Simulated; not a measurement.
Consider the cleavage of the In–Sb bond: `[NH2][Sb]([SiH3])[InH2]` + `CCO` → `CC[O][InH2]` + `[NH2][SbH][SiH3]`.

Program: an electronic-structure code. Geometries: PBE0-D4/def2-TZVP. ΔE: electronic, gas phase. CCSD(T)/CBS adds triple-zeta CCSD(T) − MP2 to the extrapolated MP2 energy (def2 sets, frozen cores). DFT in def2-TZVPP. HSE06 is defined as in plane-wave codes. Elements past krypton have def2 core potentials. For In, Sb outer-core shells are correlated without core-valence functions, which leaves a few kJ/mol of doubt a bond. One conformer a species, not always the lowest.

CCSD(T)/CBS gives +15.0 kcal/mol.

Problem. Another level gave +15.3 kcal/mol. Which?
A. HSE06/def2-TZVPP
B. LC-ωPBE/def2-TZVPP
C. PBE-D4/def2-TZVPP
D. B97M-V/def2-TZVPP

Solution. A. HSE06 15.3, B97M-V 9.2, LC-ωPBE 11.6, PBE-D4 14.4 kcal/mol.

Largest T1 diagnostic among the species: 0.016.

The D4 term adds +1.1 kcal/mol with B3LYP and +0.6 kcal/mol with PBE0; it sums over pairs of atoms, weighted by their polarisabilities, and B3LYP, whose exchange is more repulsive, gets the larger term. From BLYP to BHLYP (50 % exact exchange), in def2-TZVPP and without D4, ΔE moves by +2.1 kcal/mol.

B3LYP here is the variant with VWN-RPA as its local correlation; programs differ in this.

CCSD(T)/CBS has its own doubt, a few kJ/mol and more with outer-core shells, so smaller differences from it don't rank the levels.

Wall times of runs on species here (9 to 11 atoms): PBE-D4/def2-TZVPP single point (4 runs), 2.1 to 11 s each on 2 threads, plus one NVIDIA H100 GPU for one of the runs; PBE0-D4/def2-TZVP vibrational analysis (4 runs), 63 s to 5.3 min each on 2 threads, plus one NVIDIA H100 GPU for one of the runs. They ran on AMD EPYC 7R13 or Intel Xeon Platinum 8259CL (where recorded). Some hosts and some GPUs were shared with other jobs. The program was a development build.
